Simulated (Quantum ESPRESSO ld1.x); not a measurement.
Results of a calculation; reference values are marked as such.
Task: Species: Rn LVI. Configuration: [Ar] 3d10 4s2 4p1 (the NIST ground configuration). Code: ld1.x of Quantum ESPRESSO 7.5. Model: scalar-relativistic Kohn-Sham, LDA (Slater exchange, Perdew-Wang correlation), spin-polarised, spherical densities, point nucleus; open shells are filled with parallel spins first. Some entries of the table are withheld. Estimate them.

orbital  occ.  eigenvalue (eV)  <r^2> (bohr^2)  r(max) (bohr)
1s up       1          -101746       0.0003151       0.009122
1s down     1          -101744       0.0003151       0.009122
2s up       1         -21069.6        0.004733        0.05337
2s down     1         -21068.7        0.004733        0.05337
2p up       3         -18345.9        0.004098        0.04485
2p down     3         -18344.7        0.004099        0.04485
3s up       1         -7364.27         0.02940         0.1494
3s down     1         -7362.86         0.02939         0.1494
3p up       3              (1)         0.03046            (2)
3p down     3              (3)         0.03045            (4)
3d up       5              (5)         0.02486         0.1217
3d down     5              (6)         0.02484         0.1217
4s up       1         -3619.87          0.1126         0.3139
4s down     1         -3613.01          0.1126         0.3138
4p up       1         -3325.33          0.1211         0.3255
4p down     0         -3318.41          0.1211         0.3253

Result: 
(1) 3p up eigenvalue (eV): -6587.28
(2) 3p up r(max) (bohr): 0.1501
(3) 3p down eigenvalue (eV): -6585.70
(4) 3p down r(max) (bohr): 0.1501
(5) 3d up eigenvalue (eV): -5876.54
(6) 3d down eigenvalue (eV): -5875.13

The run behind this needed 0.78 s of wall time on one thread (processor not recorded).
